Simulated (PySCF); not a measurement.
# Nuclear repulsion and electron count by hand

System: HKO (SMILES [OH][K]), singlet, geometry from GFN2-xTB (such geometries of metal compounds can be far from the true shape). Level: BLYP/def2-TZVP (PySCF). Sums are taken with unrounded values, so a last digit can differ.

Coordinates (Å):

```
atom         x         y         z
----  --------  --------  --------
K1    -0.51599  -0.25333  -0.43505
O2     1.04779   0.44432   0.88093
H3     1.42156   1.25864   1.21856
```

Work out the nuclear repulsion energy and the numbers of alpha and beta electrons.

In atomic units each pair adds Z_i Z_j / r_ij, with r in bohr (1 bohr = 0.529177 Å).
| pair | r (Å) | r (bohr) | Z_i Z_j | term (Eh) |
|---|---|---|---|---|
| K1-O2 | 2.1596 | 4.0811 | 152 | 37.2451 |
| K1-H3 | 2.9622 | 5.5977 | 19 | 3.3942 |
| O2-H3 | 0.9575 | 1.8094 | 8 | 4.4213 |
The sum is 45.0606 Eh; PySCF gives 45.0606 Eh. The atomic numbers add up to 28, so at charge +0 there are 28 electrons; multiplicity 1 means 0 unpaired, so 14 alpha and 14 beta.
